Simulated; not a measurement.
All-electron atom: the thorium ion Th23+ in [Kr] 4d10 4f14 5s2 5p5.

Method: non-relativistic Kohn-Sham, LDA (Slater exchange, Perdew-Wang correlation), spin-unpolarised, spherical densities, point nucleus; relativity is left out, which matters for an element this heavy; computed with a radial shooting solver on a logarithmic mesh with Libxc functionals.

Energy parts (hartree):
| part | energy |
|---|---|
| total | -24154.9912 |
| kinetic | 24149.0345 |
| electron-nucleus | -55970.2770 |
| Hartree | 8054.9974 |
| exchange-correlation | -388.7460 |

Orbitals (lengths in bohr, moments of r in powers of bohr; r(max) is where P^2 peaks):
orbital,occ.,eigenvalue (hartree),<1/r>,r(max)
1s,2,-3544.498,89.40,0.01116
2s,2,-628.2547,21.18,0.06043
2p,6,-608.1741,21.23,0.04676
3s,2,-171.5092,8.325,0.1635
3p,6,-161.7163,8.291,0.1533
3d,10,-143.3973,8.242,0.1195
4s,2,-56.68739,3.771,0.3570
4p,6,-52.19884,3.697,0.3536
4d,10,-43.83688,3.550,0.3410
4f,14,-32.28849,3.319,0.2896
5s,2,-25.44347,1.880,0.7137
5p,5,-23.57776,1.817,0.7301
5d,0,-20.22525,1.691,0.7648
6s,0,-14.52788,1.125,1.254

The highest occupied level is 5p at -641.58 eV. The density falls to 0.001 e/bohr^3 at r = 1.66 bohr. Virial ratio -V/T = 2.00025. Summed over all electrons, <r^2> = 9.725 bohr^2, which gives a Langevin (diamagnetic) susceptibility term of -7.7 x 10^-6 cm^3/mol. For comparison, the ionisation energy in NIST's Atomic Spectra Database is 680 eV (theoretical). In exact Kohn-Sham theory the highest level is minus the ionisation energy, but local and semilocal functionals leave it too shallow, through self-interaction and a potential that decays too fast; potentials with the right tail come closer.

Beside tabulated values, note that spin-unpolarised runs miss the spin-polarisation part of the exchange energy of open shells.

The calculation behind this needed 0.12 s (wall time) on one thread (processor not recorded).
